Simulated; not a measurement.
Exchange energies: the exact (Fock) value of the Kohn-Sham orbitals and density-functional approximations, as 100 (|E| - |E exact|)/|E exact|, negative where the magnitude is too small. Species: Am [Rn] 5f7 7s2; Bi [Hg] 6p3; Og [Rn] 5f14 6d10 7s2 7p6; Cd2+ [Kr] 4d10; Re [Xe] 4f14 5d5 6s2. Calculated with a radial shooting solver on a logarithmic mesh with Libxc functionals: non-relativistic Kohn-Sham, PBE, spin-polarised, spherical densities, point nucleus. Every spin shell is full or empty, so the densities are truly spherical. Functionals are evaluated on that one density, not self-consistently.

\begin{tabular}{lrrrrr}
functional & Am & Bi & Og & Cd2+ & Re \\ \hline
exact (hartree) & -454.764 & -366.134 & -645.760 & -148.488 & -309.923 \\
LDA & -3.51 & -3.76 & -3.22 & -4.95 & -3.81 \\
revPBE & -0.25 & -0.28 & -0.30 & -0.30 & -0.15 \\
RPBE & -0.22 & -0.25 & -0.28 & -0.24 & -0.11 \\
WC & -0.57 & -0.63 & -0.56 & -0.89 & -0.53 \\
AM05 & -3.35 & -3.57 & -3.09 & -4.60 & -3.61 \\
G96 & +0.48 & +0.45 & +0.45 & +0.33 & +0.57 \\
revTPSS & -0.88 & -0.92 & -0.90 & -0.92 & -0.81 \\
Tao-Mo & -0.82 & -0.85 & -0.85 & -0.81 & -0.73 \\
TASK & -1.71 & -1.80 & -1.61 & -2.25 & -1.82 \\
\end{tabular}

Cost: 5 timed runs behind this needed 0.17 to 0.3 s of wall time each (median 0.26 s), on one thread (processor not recorded).
